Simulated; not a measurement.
Results of a calculation; reference values are marked as such.
Ionisation of Cf3+, [Rn] 5f9, to Cf4+, [Rn] 5f8, under several functionals. Dirac Kohn-Sham, spin-unpolarised, spherical densities, finite nucleus; open shells fill j = l - 1/2 first; a radial shooting solver on a logarithmic mesh with Libxc functionals. Known Delta-SCF values: Wu-Cohen GGA 39.440 eV; revPBE 39.356 eV; LDA (Slater exchange, VWN5 correlation) 39.678 eV. What does B86b exchange with PBE correlation give, and what is its highest occupied eigenvalue?

Answer. 39.429 eV by Delta-SCF; the 5f7/2 eigenvalue is -31.596 eV. NIST: 37.7 eV (semi-empirical).

Beside tabulated values, note that spin-unpolarised runs miss the spin-polarisation part of the exchange energy of open shells.

Time and hardware: 16 timed runs behind this needed 0.25 to 0.26 s of wall time each (median 0.26 s), on one thread (processor not recorded).
